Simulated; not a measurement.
The numbers below are computed, except where a source is named.
Problem. These are the eigenvalues of the occupied orbitals of an atom or ion with whole-number occupations (hartree). Level of theory: Dirac Kohn-Sham, PBEsol, spin-unpolarised, spherical densities, finite nucleus; Fermi nuclear charge, rms radius of each element as measured or else 0.836 A^(1/3) + 0.57 fm (a radial shooting solver on a logarithmic mesh with Libxc functionals).

| orbital | eigenvalue |
|---|---|
| 1s1/2 | -7943.180 |
| 2s1/2 | -1651.414 |
| 2p1/2 | -1618.175 |
| 2p3/2 | -1102.997 |
| 3s1/2 | -447.7536 |
| 3p1/2 | -429.6577 |
| 3p3/2 | -304.1103 |
| 3d3/2 | -273.9512 |
| 3d5/2 | -253.8252 |
| 4s1/2 | -131.3862 |
| 4p1/2 | -122.0949 |
| 4p3/2 | -85.78410 |
| 4d3/2 | -70.95994 |
| 4d5/2 | -65.41096 |
| 4f5/2 | -46.02569 |
| 4f7/2 | -44.36913 |
| 5s1/2 | -36.19815 |
| 5p1/2 | -31.87713 |
| 5p3/2 | -21.12023 |
| 5d3/2 | -14.73302 |
| 5d5/2 | -13.26469 |
| 6s1/2 | -7.84228 |
| 6p1/2 | -6.16442 |
| 5f5/2 | -5.61622 |
| 5f7/2 | -5.27970 |
| 6p3/2 | -3.64245 |
| 6d3/2 | -1.60896 |
| 6d5/2 | -1.37165 |
| 7p1/2 | -0.72896 |
| 7p3/2 | -0.37093 |
| 7d3/2 | -0.04340 |

Which element is it, and in what charge state? The configuration may be excited. Open shells, if any, fill j = l - 1/2 first.

Solution. Z = 117, tennessine, charge 0: Ts in [Rn] 5f14 6d10 7p5 7d2. The list shows which subshells hold electrons but not how many an open one holds; the 1s level, -7943.2 hartree, gives Z - s = 126.0 by -(Z - s)^2/2, which with screening and relativity narrows Z to a few neighbours, and the depths of the outer levels then fix element, charge and occupations together.

Run time: the run behind this took 0.21 s of wall time on one thread (processor not recorded).
